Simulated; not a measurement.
Reaction (redistribution): `C[SiH](O)O[SiH3]` + `C[O][Sb]([CH3])[O]C` → `C[O][Sb]([SiH3])[O]C` + `CO[SiH](C)O`

Calculated with an electronic-structure code (gas phase, PBE0-D4/def2-TZVP geometries, no zero-point term in ΔE). CCSD(T)/CBS adds triple-zeta CCSD(T) − MP2 to the extrapolated MP2 energy (def2 sets, frozen cores). Functionals use def2-TZVPP. B3LYP here is the variant with VWN-RPA as its local correlation; programs differ in this. def2 core potentials past Kr. For Sb outer-core shells are correlated without core-valence functions, which leaves a few kJ/mol of doubt a bond. One conformer a species, not always the lowest.

```csv
level,ΔE (kcal/mol),difference from CCSD(T)/CBS
r2SCAN-D4,42.5,-2.4
ωB97M-V,43.9,-1.0
r2SCAN,42.4,-2.5
PBE0,39.2,-5.7
B3LYP,41.0,-3.9
MP2/def2-TZVPP,47.2,2.3
SCS-MP2/def2-TZVPP,46.6,1.7
CCSD(T)/def2-TZVPP,44.7,-0.2
MP2/CBS(def2),47.5,2.6
CCSD/CBS(def2),45.4,0.5
CCSD(T)/CBS,44.9,0
```

Largest T1 diagnostic among the species: 0.015.

From PBE to PBE0 (25 % exact exchange), in def2-TZVPP and without D4, ΔE moves by +2.6 kcal/mol. The D4 term adds +0.9 kcal/mol with B3LYP and +0.5 kcal/mol with PBE0; it sums over pairs of atoms, weighted by their polarisabilities, and B3LYP, whose exchange is more repulsive, gets the larger term.

CCSD(T)/CBS has its own doubt, a few kJ/mol and more with outer-core shells, so smaller differences from it don't rank the levels.

Wall times of runs on species here (13 to 15 atoms): PBE0-D4/def2-TZVPP single point (4 runs), 2.9 to 13 s each; r2SCAN-D4/def2-TZVPP single point (4 runs), 3.5 to 18 s each; CCSD(T)/def2-TZVPP single point (4 runs), 6.5 to 16 s each; PBE0-D4/def2-TZVP vibrational analysis, 3 min. They ran on one NVIDIA H100 GPU, with 2 threads of AMD EPYC 7R13. The hosts and some GPUs were shared with other jobs. The program was a development build.
